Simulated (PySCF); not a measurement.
C2H4BrCl. Atoms are numbered in the order given.

```xyz
8

C     -1.6701    -1.0322     0.2890
C     -0.2173    -0.6607     0.4806
Cl     0.8534    -1.7127    -0.5010
Br     0.0799     1.2406     0.0471
H     -1.9670    -0.9017    -0.7612
H     -1.8173    -2.0865     0.5707
H     -2.3080    -0.3982     0.9225
H      0.1143    -0.7608     1.5192
```
Charge 0, spin multiplicity 1.

The structure is a stationary point at B3LYP-D3(BJ)/def2-SVP.

The numbers are results of PBE/def2-TZVP in PySCF, not measurements.

Atomic charges (e):

```tsv
atom	meta-Löwdin	Löwdin	Mulliken	IAO
C1	-0.35	-0.35	-0.33	-0.43
C2	-0.05	-0.72	-0.02	-0.13
Cl3	-0.08	0.31	-0.10	-0.07
Br4	-0.08	0.23	-0.10	-0.05
H5	0.14	0.13	0.14	0.17
H6	0.14	0.13	0.13	0.16
H7	0.14	0.13	0.13	0.17
H8	0.15	0.13	0.15	0.18
```

Computed Mayer and Wiberg (Löwdin basis) orders of the bonds:
| bond | Mayer | Wiberg |
|---|---|---|
| C1–C2 | 1.02 | 1.36 |
| C2–Cl3 | 1.10 | 1.62 |
| C2–Br4 | 1.06 | 1.52 |
| C1–H5 | 0.96 | 0.89 |
| C1–H6 | 0.94 | 0.88 |
| C1–H7 | 0.94 | 0.89 |
| C2–H8 | 0.95 | 0.87 |
